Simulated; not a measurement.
`CC(=O)[O][Ge]([F])([F])[F]` + HBr → `[F][Ge]([F])([F])[Br]` + `CC(=O)O` at 700 K and 1 bar (ligand exchange at a Ge–O bond).

Calculated with an electronic-structure code (gas phase, PBE0-D4/def2-TZVP geometries, no zero-point term in ΔE). CCSD(T)/CBS is the MP2 limit (def2-TZVPP, def2-QZVPP) plus CCSD(T) − MP2 in def2-TZVPP, frozen cores. For Br, Ge outer-core shells are correlated without core-valence functions, which leaves a few kJ/mol of doubt a bond. Scalar relativity is left out up to krypton. Each species was taken in one conformer, which may not be the lowest. Close contacts that the SMILES don't draw, and that count in the energies: Ge···O 2.15 Å in `CC(=O)[O][Ge]([F])([F])[F]`.

| species | CCSD(T)/CBS energy (Eh) | H − E (kJ/mol) | S (J/(mol·K)) |
| --- | --- | --- | --- |
| `CC(=O)[O][Ge]([F])([F])[F]` | -2603.90387 | 252.4 | 549.2 |
| HBr | -2573.91920 | 36.5 | 223.7 |
| `[F][Ge]([F])([F])[Br]` | -4948.96178 | 79.8 | 420.0 |
| `CC(=O)O` | -228.87529 | 215.3 | 365.4 |

H − E and S are ideal-gas, rigid-rotor, harmonic terms from PBE0-D4/def2-TZVP, for one conformer and one mirror image of each species. 1 Eh = 2625.50 kJ/mol, R = 8.31446 J/(mol·K).

Q: By hand: ΔE, ΔH, ΔS and ΔG.

A: ΔE = (-4948.96178) + (-228.87529) − (-2603.90387) − (-2573.91920) = -0.01400 Eh = -36.8 kJ/mol. Δ(H − E) = 79.8 + 215.3 − 252.4 − 36.5 = 6.2, so ΔH = -30.6 kJ/mol. ΔS = 420.0 + 365.4 − 549.2 − 223.7 = 12.5 J/(mol·K). ΔG = -30.6 − 700 × (12.5)/1000 = -39.4 kJ/mol.

Q: By hand: the equilibrium constant, and the temperature at which ΔG would vanish if ΔH and ΔS stayed fixed.

A: log₁₀ K = −ΔG/(RT ln 10) = 2.9. ΔH and −TΔS have one sign here, so there is no such temperature.

The number of gas molecules stays the same, so ΔS is small and ΔH decides. A doubt of 5 kJ/mol in ΔE shifts log₁₀ K by 0.4 here. Other conformers and mirror images would add mixing entropy, several J/(mol·K) or more a flexible species. These are equilibria of isolated gas molecules and say nothing of rates. Largest T1 diagnostic: 0.015 (customary marks: 0.02 for closed shells, 0.045 for open ones).

ΔS is within the doubt of such terms, so its sign, and with it that verdict, could turn.

Wall times of runs on species here (2 to 11 atoms): PBE0-D4/def2-TZVPP single point (4 runs), 0.5 to 7 s each on 2 to 4 threads, plus one NVIDIA H100 GPU for one of the runs; MP2/def2-QZVPP single point (3 runs), 8.5 to 14 s each on 2 to 4 threads, plus one NVIDIA H100 GPU for one of the runs; CCSD(T)/def2-TZVPP single point (4 runs), 0.89 to 39 s each on 2 to 4 threads, plus one NVIDIA H100 GPU for one of the runs; PBE0-D4/def2-TZVP vibrational analysis (4 runs), 3.5 s to 2.4 min each on 2 to 4 threads, plus one NVIDIA H100 GPU for one of the runs. They ran on AMD EPYC 7R13 or Arm Neoverse V1 (where recorded). Some hosts and some GPUs were shared, and the program was a development build.
